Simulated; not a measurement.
Spin states of RuH3, started trigonal planar. Each multiplicity (4, 6) was relaxed separately, from its own PBE0/def2-TZVP with def2 ECPs geometry; that of the quartet:

```xyz
4

Ru     0.0731    -0.1337    -0.0032
H      1.7075     0.2376    -0.0087
H     -0.6805     1.2277     0.0306
H     -1.1000    -1.3316    -0.0187
```

Charge 0. Energies are electronic, without zero-point terms. Runs at multiplicity 2 are not shown (unconverged, doubtful or too high), so this orders the listed states alone. The multiplicity alone is fixed; the spatial state is the one that the search reached.

**Question.** What spin state does CCSD(T)/def2-TZVP with def2 ECPs (unrestricted) prefer here?

**Answer.** Quartet < sextet. The quartet lies lowest; the sextet follows 23.1 kcal/mol above it.

```
state    ΔE (kcal/mol)  <S²> of the reference  point group                                                bonding                                                      Hessian
-------  -------------  ---------------------  -----------  -----------------------------------------------------  -----------------------------------------------------------
quartet            0.0                   3.90          C2v  same bonds, planar with angles of 106°, 106° and 148°  not proven a minimum (small imaginary modes left: 30i cm⁻¹)
sextet            23.1                   8.77          D3h                            same bonds, trigonal planar                                                      minimum
```

- quartet: distances Ru1–H2 1.677 Å, Ru1–H3 1.558 Å, Ru1–H4 1.678 Å; angles at Ru1 106, 106, 148°.
- sextet: distances Ru1–H2 1.693 Å, Ru1–H3 1.693 Å, Ru1–H4 1.693 Å; angles at Ru1 120, 120, 120°.

Frozen orbitals beyond the core potentials: 0. Spin–orbit coupling is left out, which matters for heavy atoms.
quartet: <S²> of the reference determinant is 3.90 against 3.75 for a pure state.
